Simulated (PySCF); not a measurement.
## Correlation energy of Ds⁸²⁺ (darmstadtium, charge +82)

Starting occupation: [Ar] 3d10. Calculation: PySCF 2.14, in an even-tempered Gaussian basis (17 s from 12 bohr⁻², ratio 2.6; 15 p from 16 bohr⁻², ratio 2.6; 10 d from 16 bohr⁻², ratio 2.6; 5 f from 16 bohr⁻², ratio 2.8); X2C-1e with screened-nucleus spin-orbit coupling, Gaussian nucleus. Frozen: [Ar]; 10 electrons correlated; the 90 highest virtual spinors left out.

MP2 pair energies summed by pair of shells (mhartree):

| pair | energy | share (%) |
| --- | --- | --- |
| 3d3/2-3d5/2 | -194.11 | 49.4 |
| 3d5/2-3d5/2 | -138.32 | 35.2 |
| 3d3/2-3d3/2 | -60.33 | 15.4 |

Total MP2 correlation energy: -392.76 mhartree.

The virtual space was cut to 70 spinors, which keep -387.98 of the -392.76 mhartree of MP2 correlation.

| level | correlation energy (mhartree) |
| --- | --- |
| CCSD | -385.77 |
| (T) | -0.06 |
| CCSD(T) | -385.83 |

Diagnostics: T1 = 2.0e-05, largest double amplitude 0.003.

Cost of the coupled-cluster step: 65 s of wall time on 1 thread of Intel(R) Xeon(R) Platinum 8259CL CPU @ 2.50GHz (shared host), for 10 occupied and 70 virtual spinors.

Iterations:

```
Init t2, MP2 energy = -0.387982181519846
CCSD nocc = 10, nmo = 80
Init t2, MP2 energy = -0.387982181519846
Init E_corr(GCCSD) = -0.387982181519846
cycle = 1  E_corr(GCCSD) = -0.385743027598854  dE = 0.00223915392  norm(t1,t2) = 0.000217904
cycle = 2  E_corr(GCCSD) = -0.385771609413743  dE = -2.85818149e-05  norm(t1,t2) = 3.34432e-06
cycle = 3  E_corr(GCCSD) = -0.385771567375501  dE = 4.20382421e-08  norm(t1,t2) = 8.5771e-08
cycle = 4  E_corr(GCCSD) = -0.38577157092595  dE = -3.55044905e-09  norm(t1,t2) = 1.77217e-09
GCCSD converged
E(GCCSD) = -37851.77945158944  E_corr = -0.3857715709259499
```

At this charge the one-electron X2C treatment keeps the bare 1/r₁₂, with no two-electron picture change or Breit term. The effect here is smaller than on the frozen 1s shell.
